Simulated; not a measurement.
`C/C=C1\CS1` and `[GeH3]/[CH]=C1\CS1` differ in one atom or group.

PBE0-D4/def2-TZVP geometries, multiplicity 1.

Scalar relativity is left out up to krypton.

```tsv
property	`C/C=C1\CS1`
HOMO–LUMO gap (ωB97M-V/def2-TZVPP) / eV	10.25
LUMO energy (B3LYP/def2-TZVPP) / eV	-0.33
HOMO energy (B3LYP/def2-TZVPP) / eV	-6.00
LUMO energy (PBE0/def2-TZVPP) / eV	-0.07
size of the dipole moment (B3LYP/def2-TZVPP) / D	1.62
HOMO–LUMO gap (B3LYP/def2-TZVPP) / eV	5.67
```

**Question.** Give the same properties after the change, and the shifts. (Best estimate.)

**Answer.** Computed: 
```json
{"property": "HOMO–LUMO gap (ωB97M-V/def2-TZVPP) / eV", "`[GeH3]/[CH]=C1\\CS1`": "10.33", "shift": "0.08"}
{"property": "LUMO energy (B3LYP/def2-TZVPP) / eV", "`[GeH3]/[CH]=C1\\CS1`": "-0.60", "shift": "-0.27"}
{"property": "HOMO energy (B3LYP/def2-TZVPP) / eV", "`[GeH3]/[CH]=C1\\CS1`": "-6.41", "shift": "-0.41"}
{"property": "LUMO energy (PBE0/def2-TZVPP) / eV", "`[GeH3]/[CH]=C1\\CS1`": "-0.41", "shift": "-0.34"}
{"property": "size of the dipole moment (B3LYP/def2-TZVPP) / D", "`[GeH3]/[CH]=C1\\CS1`": "0.84", "shift": "-0.78"}
{"property": "HOMO–LUMO gap (B3LYP/def2-TZVPP) / eV", "`[GeH3]/[CH]=C1\\CS1`": "5.81", "shift": "0.14"}
```

With PBE0 the HOMO falls by 0.42 eV and the LUMO falls by 0.34 eV, so the gap widens by about 0.08 eV. PBE moves the HOMO by -0.41 eV and ωB97M-V by -0.39 eV. Dipoles are sizes alone; their direction can turn.

Positive LUMOs are unbound, so they and the gaps depend on the basis.

B3LYP here is the variant with VWN-RPA as its local correlation; programs differ in this.

Wall times of runs on species here (11 atoms): PBE0-D4/def2-TZVPP single point (2 runs), 2.8 to 4.6 s each; B97M-V/def2-TZVPP single point (2 runs), 6 to 11 s each; wB97M-V/def2-TZVPP single point (2 runs), 8.5 to 14 s each; PBE0-D4/def2-TZVP relaxation (2 runs), 24 to 25 s each; PBE0-D4/def2-TZVP vibrational analysis (2 runs), 2.4 min each. They ran on 4 threads of Arm Neoverse V1 or Intel Xeon Platinum 8488C. The hosts were shared, so the times are rough. The program was a development build.
